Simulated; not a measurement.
# Nudged elastic band run: C$_{2}$H$_{9}$NOSi$_{2}$

input.yaml

```yaml
crystal:
  periodic: [false, false, false]
  atoms:
    - { symbol: C, position_ang: [-1.853843, 0.542129, 1.720847] }
    - { symbol: "N", position_ang: [-1.193009, -0.516441, 1.354183] }
    - { symbol: Si, position_ang: [-0.953489, -0.734958, -0.450222] }
    - { symbol: O, position_ang: [-1.574477, -2.283044, -0.852796] }
    - { symbol: Si, position_ang: [1.267421, -0.427763, -0.880761] }
    - { symbol: C, position_ang: [1.876858, 1.246633, -0.273653] }
    - { symbol: H, position_ang: [-2.290477, 1.322709, 1.055144] }
    - { symbol: H, position_ang: [-2.028437, 0.733182, 2.800101] }
    - { symbol: H, position_ang: [-1.789951, 0.186458, -1.200532] }
    - { symbol: H, position_ang: [-1.059744, -2.92765, -0.247107] }
    - { symbol: H, position_ang: [1.501084, -0.52126, -2.305875] }
    - { symbol: H, position_ang: [2.047653, -1.47077, -0.250979] }
    - { symbol: H, position_ang: [2.948781, 1.36857, -0.476546] }
    - { symbol: H, position_ang: [1.729293, 1.359778, 0.807927] }
    - { symbol: H, position_ang: [1.350536, 2.071828, -0.770431] }
basis:
  gaussian: { orbitals: STO-3G }
hamiltonian:
  xc: b3lyp
neb:
  order_check: false
  images: 5
  f_tol: 0.05
  max_iterations: 60
  final_atoms:
    - { symbol: C, position_ang: [-2.44413802, 0.61740749, 1.86841729] }
    - { symbol: "N", position_ang: [-1.34914546, 0.00863203, 1.32478578] }
    - { symbol: Si, position_ang: [-0.98702535, -0.51596678, -0.38419822] }
    - { symbol: O, position_ang: [-1.70714611, -2.04466664, -0.67110757] }
    - { symbol: Si, position_ang: [1.26646713, -0.40657038, -0.74654183] }
    - { symbol: C, position_ang: [1.97613649, 1.27821199, -0.30199685] }
    - { symbol: H, position_ang: [-3.11729795, 0.75848384, 0.94832573] }
    - { symbol: H, position_ang: [-0.59836963, -0.21046886, 2.03021102] }
    - { symbol: H, position_ang: [-1.75420978, 0.38613524, -1.21583369] }
    - { symbol: H, position_ang: [-1.17415133, -2.70693514, -0.10121229] }
    - { symbol: H, position_ang: [1.5457308, -0.69386329, -2.13652565] }
    - { symbol: H, position_ang: [1.92925092, -1.42204312, 0.04361924] }
    - { symbol: H, position_ang: [3.05986175, 1.30000589, -0.47582384] }
    - { symbol: H, position_ang: [1.80482371, 1.52431104, 0.75373073] }
    - { symbol: H, position_ang: [1.52741184, 2.07672768, -0.90654985] }
  initial_path:
    images:
      - { positions_ang: [[-1.853843, 0.542129, 1.720847], [-1.193009, -0.516441, 1.354183], [-0.953489, -0.734958, -0.450222], [-1.574477, -2.283044, -0.852796], [1.267421, -0.427763, -0.880761], [1.876858, 1.246633, -0.273653], [-2.290477, 1.322709, 1.055144], [-2.028437, 0.733182, 2.800101], [-1.789951, 0.186458, -1.200532], [-1.059744, -2.92765, -0.247107], [1.501084, -0.52126, -2.305875], [2.047653, -1.47077, -0.250979], [2.948781, 1.36857, -0.476546], [1.729293, 1.359778, 0.807927], [1.350536, 2.071828, -0.770431]] }
      - { positions_ang: [[-2.01027929, 0.46026483, 1.68808844], [-1.20443491, -0.40301679, 1.34501377], [-0.94722709, -0.6420195, -0.42447322], [-1.54553642, -2.17047469, -0.77109647], [1.30081708, -0.42291911, -0.87944583], [1.93605442, 1.24937919, -0.30727114], [-2.56835057, 1.08413563, 0.99424876], [-1.8395713, 0.51627195, 2.73328866], [-1.74357722, 0.31255972, -1.16950321], [-1.19083308, -2.80374532, -0.10799377], [1.52424972, -0.55503442, -2.30294282], [2.06713798, -1.47446904, -0.20704245], [2.99104557, 1.35289203, -0.52379283], [1.7888565, 1.38439799, 0.77722612], [1.41984762, 2.06117852, -0.81500401]] }
      - { positions_ang: [[-2.16671559, 0.37840065, 1.65532989], [-1.21586083, -0.28959258, 1.33584453], [-0.94096519, -0.54908099, -0.39872443], [-1.51659584, -2.05790538, -0.68939694], [1.33421316, -0.41807522, -0.87813066], [1.99525085, 1.25212539, -0.34088929], [-2.84622414, 0.84556225, 0.93335352], [-1.6507056, 0.29936191, 2.66647632], [-1.69720344, 0.43866143, -1.13847443], [-1.32192217, -2.67984064, 0.03111947], [1.54741544, -0.58880884, -2.30001063], [2.08662296, -1.47816807, -0.16310591], [3.03331014, 1.33721406, -0.57103966], [1.84841999, 1.40901799, 0.74652525], [1.48915925, 2.05052905, -0.85957701]] }
      - { positions_ang: [[-2.32315188, 0.29653648, 1.62257133], [-1.22728674, -0.17616837, 1.3266753], [-0.93470328, -0.45614249, -0.37297565], [-1.48765525, -1.94533607, -0.60769742], [1.36760924, -0.41323133, -0.87681549], [2.05444727, 1.25487158, -0.37450743], [-3.12409772, 0.60698888, 0.87245828], [-1.4618399, 0.08245186, 2.59966398], [-1.65082966, 0.56476315, -1.10744564], [-1.45301125, -2.55593597, 0.1702327], [1.57058116, -0.62258326, -2.29707845], [2.10610794, -1.48186711, -0.11916936], [3.07557471, 1.32153608, -0.61828649], [1.90798349, 1.43363798, 0.71582437], [1.55847087, 2.03987957, -0.90415002]] }
      - { positions_ang: [[-2.3634806, 0.40349348, 1.70451998], [-1.26790631, -0.11456824, 1.32604546], [-0.95214397, -0.47608392, -0.37671651], [-1.56081887, -1.97844626, -0.62883413], [1.3338952, -0.41101101, -0.83339094], [2.02834368, 1.26265172, -0.35033724], [-3.12183113, 0.6574872, 0.89774743], [-1.17401647, -0.01518838, 2.40984632], [-1.6852897, 0.50522051, -1.14357499], [-1.36005794, -2.60626902, 0.07975104], [1.56229771, -0.64634327, -2.24356085], [2.0471556, -1.46192578, -0.06490649], [3.07033706, 1.31435935, -0.57079894], [1.8735969, 1.46386233, 0.72845983], [1.54811786, 2.05216228, -0.90494997]] }
      - { positions_ang: [[-2.40380931, 0.51045049, 1.78646864], [-1.30852589, -0.0529681, 1.32541562], [-0.96958466, -0.49602535, -0.38045736], [-1.63398249, -2.01155645, -0.64997085], [1.30018117, -0.40879069, -0.78996639], [2.00224008, 1.27043185, -0.32616704], [-3.11956454, 0.70798552, 0.92303658], [-0.88619305, -0.11282862, 2.22002867], [-1.71974974, 0.44567788, -1.17970434], [-1.26710464, -2.65660208, -0.01073063], [1.55401425, -0.67010328, -2.19004325], [1.98820326, -1.44198445, -0.01064362], [3.0650994, 1.30718262, -0.52331139], [1.8392103, 1.49408668, 0.74109528], [1.53776485, 2.06444498, -0.90574991]] }
      - { positions_ang: [[-2.44413802, 0.61740749, 1.86841729], [-1.34914546, 0.00863203, 1.32478578], [-0.98702535, -0.51596678, -0.38419822], [-1.70714611, -2.04466664, -0.67110757], [1.26646713, -0.40657038, -0.74654183], [1.97613649, 1.27821199, -0.30199685], [-3.11729795, 0.75848384, 0.94832573], [-0.59836963, -0.21046886, 2.03021102], [-1.75420978, 0.38613524, -1.21583369], [-1.17415133, -2.70693514, -0.10121229], [1.5457308, -0.69386329, -2.13652565], [1.92925092, -1.42204312, 0.04361924], [3.05986175, 1.30000589, -0.47582384], [1.80482371, 1.52431104, 0.75373073], [1.52741184, 2.07672768, -0.90654985]] }
```

Launched with:

```bash
$ dft run input.yaml --threads 1 --pin off --max-ram 2048MiB --backend cpu --events-out ev --progress --plain --runs-dir out
```

Output, in part (warnings, iteration lines, the closing report on the highest movable image, with atoms numbered from 0):

```
NEB end point (image 0): max|allowed force component| = 1.287e-2 eV/Å (the criterion of neb.relax_end_points is 1.000e-2)
NEB end point (image 6): max|allowed force component| = 1.542e-2 eV/Å (the criterion of neb.relax_end_points is 1.000e-2)
NEB iter   1: max|band force component| = 9.500e0 eV/Å  barrier→ = 5.6835 eV  barrier← = 3.8154 eV  Δτ_max = 0.2000 Å  (160 SCF iters)
NEB iter   2: max|band force component| = 2.779e0 eV/Å  barrier→ = 3.8246 eV  barrier← = 1.9565 eV  Δτ_max = 0.2000 Å  (148 SCF iters)
NEB iter   3: max|band force component| = 2.352e0 eV/Å  barrier→ = 3.5462 eV  barrier← = 1.6781 eV  Δτ_max = 0.1956 Å  (134 SCF iters)
NEB iter   4: max|band force component| = 1.453e0 eV/Å  barrier→ = 3.4222 eV  barrier← = 1.5541 eV  Δτ_max = 0.1290 Å  (138 SCF iters)
NEB iter   5: max|band force component| = 7.777e-1 eV/Å  barrier→ = 3.2241 eV  barrier← = 1.3560 eV  Δτ_max = 0.1566 Å  (135 SCF iters)
NEB iter   6: max|band force component| = 3.727e0 eV/Å  barrier→ = 3.2380 eV  barrier← = 1.3699 eV  CI = image 3  Δτ_max = 0.1945 Å  (133 SCF iters)
NEB iter   7: max|band force component| = 2.346e0 eV/Å  barrier→ = 3.9268 eV  barrier← = 2.0586 eV  CI = image 3  Δτ_max = 0.1999 Å  (141 SCF iters)
NEB iter   8: max|band force component| = 7.763e-1 eV/Å  barrier→ = 4.2792 eV  barrier← = 2.4111 eV  CI = image 3  Δτ_max = 0.2000 Å  (139 SCF iters)
NEB iter   9: max|band force component| = 5.998e-1 eV/Å  barrier→ = 4.2680 eV  barrier← = 2.3998 eV  CI = image 3  Δτ_max = 0.0808 Å  (137 SCF iters)
NEB iter  10: max|band force component| = 6.209e-1 eV/Å  barrier→ = 4.2598 eV  barrier← = 2.3917 eV  CI = image 3  Δτ_max = 0.0406 Å  (136 SCF iters)
NEB iter  11: max|band force component| = 1.868e-1 eV/Å  barrier→ = 4.2568 eV  barrier← = 2.3886 eV  CI = image 3  Δτ_max = 0.0479 Å  (139 SCF iters)
NEB iter  12: max|band force component| = 1.138e-1 eV/Å  barrier→ = 4.2541 eV  barrier← = 2.3860 eV  CI = image 3  Δτ_max = 0.0549 Å  (138 SCF iters)
NEB iter  13: max|band force component| = 9.832e-2 eV/Å  barrier→ = 4.2525 eV  barrier← = 2.3844 eV  CI = image 3  Δτ_max = 0.0814 Å  (129 SCF iters)
NEB iter  14: max|band force component| = 1.020e-1 eV/Å  barrier→ = 4.2510 eV  barrier← = 2.3829 eV  CI = image 3  Δτ_max = 0.0405 Å  (130 SCF iters)
NEB iter  15: max|band force component| = 2.623e-1 eV/Å  barrier→ = 4.2500 eV  barrier← = 2.3819 eV  CI = image 3  Δτ_max = 0.0203 Å  (138 SCF iters)
NEB iter  16: max|band force component| = 8.667e-2 eV/Å  barrier→ = 4.2495 eV  barrier← = 2.3814 eV  CI = image 3  Δτ_max = 0.0406 Å  (138 SCF iters)
NEB iter  17: max|band force component| = 4.971e-2 eV/Å  barrier→ = 4.2486 eV  barrier← = 2.3805 eV  CI = image 3  Δτ_max = 0.0405 Å  (139 SCF iters)
NEB iter  18: max|band force component| = 2.472e-1 eV/Å  barrier→ = 4.2478 eV  barrier← = 2.3797 eV  CI = image 3  Δτ_max = 0.0812 Å  (29 SCF iters)
NEB iter  19: max|band force component| = 2.897e-1 eV/Å  barrier→ = 4.2467 eV  barrier← = 2.3786 eV  CI = image 3  Δτ_max = 0.1215 Å  (138 SCF iters)
NEB iter  20: max|band force component| = 1.594e-1 eV/Å  barrier→ = 4.2466 eV  barrier← = 2.3785 eV  CI = image 3  Δτ_max = 0.0739 Å  (136 SCF iters)
NEB iter  21: max|band force component| = 1.237e-1 eV/Å  barrier→ = 4.2464 eV  barrier← = 2.3783 eV  CI = image 3  Δτ_max = 0.0242 Å  (136 SCF iters)
NEB iter  22: max|band force component| = 5.876e-2 eV/Å  barrier→ = 4.2459 eV  barrier← = 2.3778 eV  CI = image 3  Δτ_max = 0.0694 Å  (126 SCF iters)
NEB iter  23: max|band force component| = 2.675e-1 eV/Å  barrier→ = 4.2459 eV  barrier← = 2.3778 eV  CI = image 3  Δτ_max = 0.0346 Å  (125 SCF iters)
NEB iter  24: max|band force component| = 8.506e-2 eV/Å  barrier→ = 4.2459 eV  barrier← = 2.3778 eV  CI = image 3  Δτ_max = 0.0205 Å  (117 SCF iters)
NEB iter  25: max|band force component| = 1.948e-2 eV/Å  barrier→ = 4.2459 eV  barrier← = 2.3778 eV  CI = image 3  Δτ_max = 0.0000 Å  (236 SCF iters)
Total energy: -21252.68573801 eV, -781.0217952841 hartree
Atom 0 at    -2.186845     0.748913     1.775177 Å, force     0.000079    -0.000680    -0.000865 eV/Å
Atom 1 at    -1.320821    -0.186360     1.309552 Å, force    -0.000957    -0.000661    -0.000901 eV/Å
Atom 2 at    -0.947612    -0.674834    -0.426892 Å, force    -0.000300     0.000178    -0.000247 eV/Å
Atom 3 at    -1.560140    -2.251523    -0.721973 Å, force     0.000093    -0.000224    -0.000236 eV/Å
Atom 4 at     1.282752    -0.421107    -0.842013 Å, force    -0.000085    -0.000233     0.000266 eV/Å
Atom 5 at     1.919207     1.258894    -0.280982 Å, force    -0.000058     0.000241    -0.000153 eV/Å
Atom 6 at    -2.791046     1.359901     1.028590 Å, force     0.000114     0.000525     0.000603 eV/Å
Atom 7 at    -1.404057    -0.012641     2.504077 Å, force     0.000934     0.000303     0.001185 eV/Å
Atom 8 at    -1.776874     0.187649    -1.251429 Å, force    -0.000020     0.000427     0.000093 eV/Å
Atom 9 at    -0.975151    -2.869823    -0.153436 Å, force    -0.000078     0.000101    -0.000042 eV/Å
Atom 10 at     1.537960    -0.572448    -2.258621 Å, force     0.000179    -0.000446     0.000062 eV/Å
Atom 11 at     2.029958    -1.458036    -0.163005 Å, force     0.000149     0.000354     0.000410 eV/Å
Atom 12 at     2.995007     1.354292    -0.477502 Å, force     0.000026    -0.000003     0.000043 eV/Å
Atom 13 at     1.763379     1.408635     0.794980 Å, force    -0.000102     0.000079    -0.000067 eV/Å
Atom 14 at     1.412482     2.077890    -0.807222 Å, force     0.000026     0.000039    -0.000151 eV/Å
Dipole moment:     0.384195    -0.137165    -0.097614 e Å
```

The forces met the threshold. The band force fell under the threshold earlier too, but the program's further tests of the path sent the band on. Neighbouring images differ by up to 2.6 eV, so the band resolves the path poorly. A vibrational analysis at the climbing image gives one clearly imaginary mode, 2109i cm⁻¹: a first-order saddle point. The orbitals stay closed-shell, which can raise the energy where a bond breaks towards radicals; this wasn't checked here. Limits of this set-up: minimal basis.

Final band (atoms are numbered from 1 in the order of the input):

| image | path coordinate (Å) | energy (eV) | C1–H8 (Å) | N2–H8 (Å) |
| --- | --- | --- | --- | --- |
| 0 | 0.00 | 0.00 | 1.11 | 2.09 |
| 1 | 0.53 | 0.08 | 1.11 | 2.03 |
| 2 | 1.06 | 1.69 | 1.11 | 1.66 |
| 3 | 1.59 | 4.25 | 1.31 | 1.21 |
| 4 | 2.38 | 1.94 | 1.96 | 1.05 |
| 5 | 3.17 | 1.87 | 2.03 | 1.05 |
| 6 | 3.95 | 1.87 | 2.03 | 1.05 |

Run time: 4 min on 1 thread of AMD EPYC 9R45 96-Core Processor (Zen 5), on a shared host, peak memory 0.15 GiB.
